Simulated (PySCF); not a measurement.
Where the electron goes

Vinyl butyrate, C6H10O2.
Cartesian coordinates in Å at the GFN2-xTB level; atoms count from 1:
```
atom  x, y, z in Å
C1     3.9781    0.5743   -0.2638
C2     2.9096   -0.1720   -0.0592
O3     1.6432    0.3595   -0.1327
C4     0.5886   -0.4552    0.0910
O5     0.6888   -1.6225    0.3512
C6    -0.6991    0.3180   -0.0363
C7    -1.9205   -0.5635    0.2057
C8    -3.2138    0.2291    0.0748
H9     4.9612    0.1477   -0.2039
H10    3.8962    1.6215   -0.4948
H11    2.9397   -1.2288    0.1757
H12   -0.6692    1.1440    0.6783
H13   -0.7315    0.7594   -1.0354
H14   -1.9134   -1.3857   -0.5116
H15   -1.8513   -1.0012    1.2027
H16   -3.3030    0.6557   -0.9220
H17   -3.2408    1.0409    0.7987
H18   -4.0717   -0.4150    0.2499
```

Method used: TDDFT PBE0/def2-SVPD, vertical, gas phase, core orbitals frozen in the response (PySCF).

Kohn–Sham orbitals with the atoms that hold most of them (Löwdin shares over 4%, at most four atoms; ? is withheld):

```csv
orbital,ε (eV),atoms
LUMO+2,0.83,"C2 24%, C1 17%, O3 14%, O5 13%"
LUMO+1,0.60,"C8 14%, C4 13%, C6 12%, C7 10%"
LUMO,-0.46,?
HOMO,-7.45,"C1 37%, C2 27%, O3 19%, O5 5%"
HOMO-1,-8.34,?
HOMO-2,-9.60,"C7 28%, C8 16%, H15 12%, H14 12%"
HOMO-3,-9.84,"C7 23%, C8 19%, C6 19%, H18 11%"
```

Q: Which atoms hold the HOMO-1, and with what shares?

A: O5 (bonded to C) 65%; C6 (bonded to 2 C and 2 H) 10%; C4 (bonded to C and 2 O) 9%; O3 (bonded to 2 C) 8%. By element: oxygen 73%, carbon 19% or more.

Q: Give the leading atoms of the LUMO.

A: C4 (bonded to C and 2 O) 26%; O5 (bonded to C) 19%; C1 (bonded to C and 2 H) 18%; C2 (bonded to C, O and H) 14%. By element: carbon 57% or more, oxygen 19% or more.

Q: The HOMO–LUMO gap is 6.99 eV. Where does the response calculation put the lowest singlet, and from which orbitals?

A: S1 is at 5.80 eV (f = 0.0005), 1.19 eV below the gap, made of HOMO-1→LUMO (88%), HOMO-1→LUMO+2 (10%). Its leading pair isn't HOMO and LUMO; the energies of that pair differ by 7.88 eV. Without the coupling terms of the response equations the lowest excitation would equal the gap.

Q: Give energy, strength and leading configuration of S1, S2 and S3, and follow the Löwdin shares of the leading atoms from the occupied to the empty orbital.

A: 
- S1 (5.80 eV, f 0.0005), HOMO-1→LUMO (88%): O5 65% → 19%, C6 10% → at most 15%, C4 9% → 26%
- S2 (6.29 eV, f 0.360), HOMO→LUMO (93%): C1 37% → 18%, C2 27% → 14%, C4 at most 5% → 26%, O5 5% → 19%
- S3 (7.08 eV, f 0.030), HOMO→LUMO+1 (77%): C1 37% → at most 10%, C2 27% → at most 10%, C8 at most 5% → 14%, C4 at most 5% → 13%

Löwdin shares depend on the basis, the more so with diffuse functions.

One conformer stands for the species.

Run time: the TDDFT PBE0/def2-SVPD run behind this (18 atoms in its input) needed 44 s (wall time) on one thread of Arm Neoverse V1, with a peak memory of 1 GiB. The host was shared, so the time is rough.
